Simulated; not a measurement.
Initial-state core-level shifts of the dubnium ion Db+ when its valence configuration changes from [Rn] 5f14 6d2 7s2. All-electron calculation, scalar-relativistic Kohn-Sham, LDA (Slater exchange, Perdew-Wang correlation), spin-unpolarised, spherical densities, point nucleus. Program: a radial shooting solver on a logarithmic mesh with Libxc functionals. Shifts are changes of the shell-averaged eigenvalues in eV (positive: less bound).

5f13 6d3 7s2: 2p -7.199; 3d -7.691; 4s -7.585; 6p -3.049
5f11 6d3 7s2 7p2: 2p -30.177; 3d -31.755; 4s -31.285; 6p -15.963
5f14 6d3 7s1: 2p +1.474; 3d +1.459; 4s +1.445; 6p +1.355
5f13 6d2 7s2 7p1: 2p -10.942; 3d -11.410; 4s -11.287; 6p -6.506
5f14 6d3 7p1: 2p -0.402; 3d -0.418; 4s -0.437; 6p -0.479
5f14 6d4: 2p +2.775; 3d +2.748; 4s +2.724; 6p +2.570
5f14 6d2 7s1 7p1: 2p -1.937; 3d -1.935; 4s -1.940; 6p -1.877
5f11.5 6d3 7s2 7p1.5: 2p -24.251; 3d -25.541; 4s -25.181; 6p -12.728
5f14 6d2.5 7s1.5: 2p +0.759; 3d +0.750; 4s +0.743; 6p +0.695

Run times: 10 timed runs behind this needed 0.27 to 0.32 s of wall time each (median 0.29 s), on one thread (processor not recorded).
